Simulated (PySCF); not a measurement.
# Ionisation energy of Np⁶⁶⁺ by level of theory

Np⁶⁶⁺ [Ar] 3d9 (2D) → Np⁶⁷⁺ [Ar] 3d8 (3F), as a difference of total energies. Calculation: PySCF 2.14, in an uncontracted even-tempered set (17 s from 20 bohr⁻², ratio 2.5; 13 p from 26 bohr⁻², ratio 2.5; 7 d from 26 bohr⁻², ratio 2.5; 4 f from 100 bohr⁻², ratio 2.7; 3 g from 150 bohr⁻², ratio 2.7); the spin-free X2C one-electron Hamiltonian (Gaussian nucleus). Correlated levels: outer shells: [Ne] frozen; virtual orbitals above 40 to 60 times the deepest correlated orbital energy dropped. The calculations carry no spin-orbit coupling.

```json
{"method": "UHF", "ionisation energy (eV)": "7856.1"}
{"method": "LDA", "ionisation energy (eV)": "7854.7"}
{"method": "PBE", "ionisation energy (eV)": "7853.4"}
{"method": "PBE0", "ionisation energy (eV)": "7854.7"}
{"method": "r2SCAN", "ionisation energy (eV)": "7853.2"}
{"method": "B2PLYP", "ionisation energy (eV)": "7855.7"}
{"method": "r2SCAN0", "ionisation energy (eV)": "7854.5"}
{"method": "MP2 (outer shells)", "ionisation energy (eV)": "7857.9"}
{"method": "SCS-MP2 (outer shells)", "ionisation energy (eV)": "7857.6"}
```

Spin-orbit coupling is strong in these open shells (close to jj coupling). The scalar numbers leave it out and a first-order estimate fails, so it can dominate the gap to the real levels.

Breit and QED terms and the two-electron picture change are absent.

For comparison: 7770 ± 40 eV (theoretical estimate listed by NIST; NIST Atomic Spectra Database, ionization energies).
